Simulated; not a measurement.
Results of a calculation; reference values are marked as such.
No I, configuration [Rn] 5f14 7s2.

Level of theory: non-relativistic Kohn-Sham, r2SCAN, spin-polarised, spherical densities, point nucleus; meta-GGA in the generalised Kohn-Sham scheme; relativity is left out, which matters for an element this heavy (a radial shooting solver on a logarithmic mesh with Libxc functionals).

Energy parts (hartree):
total: -32795.0974
kinetic: 32789.1234
electron-nucleus: -77852.7464
Hartree: 12785.9601
exchange-correlation: -517.4345

Orbitals (lengths in bohr, moments of r in powers of bohr; r(90%) holds 90 % of the orbital's charge):
orbital  occ.  eigenvalue (hartree)       <r^4>  r(90%)
1s          2             -4577.858   2.164e-07  0.0263
2s          2             -811.7282  0.00003328  0.0945
2p          6             -787.8351  0.00002051  0.0838
3s          2             -211.6564    0.001036   0.222
3p          6             -199.7238   0.0008893   0.214
3d         10             -177.4500   0.0005557   0.191
4s          2             -56.21984     0.01842   0.453
4p          6             -50.47929     0.01856   0.454
4d         10             -39.73942     0.01829   0.455
4f         14             -24.74549     0.01620   0.443
5s          2             -12.25689      0.2974   0.904
5p          6              -9.87900      0.3486   0.942
5d         10              -5.64202      0.5244    1.05
5f         14              -0.59800       2.701    1.53
6s          2              -1.53834       8.983    2.13
6p          6              -0.89943       15.93    2.45
7s          2              -0.12652       899.6    6.78

The highest occupied level is 7s at -3.443 eV. The density falls to 0.001 e/bohr^3 at r = 5.43 bohr. The electron density at the nucleus is 7.685e+05 e/bohr^3.

Timing: the run behind this took 0.37 s (wall time) on one thread (processor not recorded).
